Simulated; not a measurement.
System: BH₄SCl, charge 0, singlet. BH4SCl (SMILES BCl.S).
B3LYP-D3(BJ)/def2-TZVP minimum from the program:
```xyz
7

B      0.9503    -0.2318    -0.0893
H      1.3514    -1.2163     0.4562
H      1.7367     0.6472    -0.2803
Cl    -0.2001    -0.5444    -1.4823
S     -0.1504     0.6049     1.4519
H     -0.8314     1.5427     0.7670
H     -1.1997    -0.2382     1.4708
```

Total energies in cc-pV(D+d)Z, 20 correlated electrons, 11 frozen orbitals. UHF or UKS for unpaired electrons; spin-orbit terms are left out. Cores are frozen in correlated methods. No relativity.

```json
[
 {"method": "HF", "program": "unnamed code", "energy (Eh)": "-884.07104", "minus CCSDT(Q) (mEh)": "450.00"},
 {"method": "MP2", "program": "unnamed code", "energy (Eh)": "-884.45871", "minus CCSDT(Q) (mEh)": "62.33"},
 {"method": "CCSD", "program": "unnamed code", "energy (Eh)": "-884.50769", "minus CCSDT(Q) (mEh)": "13.34"},
 {"method": "CCSD(T)", "program": "unnamed code", "energy (Eh)": "-884.51917", "minus CCSDT(Q) (mEh)": "1.86"},
 {"method": "CCSDT(Q)", "program": "unnamed code", "energy (Eh)": "-884.52103", "minus CCSDT(Q) (mEh)": "0.00"}
]
```

Rough core times of the program's runs on a shared machine: CCSD(T) under 20 s, CCSDT(Q) 6 min.
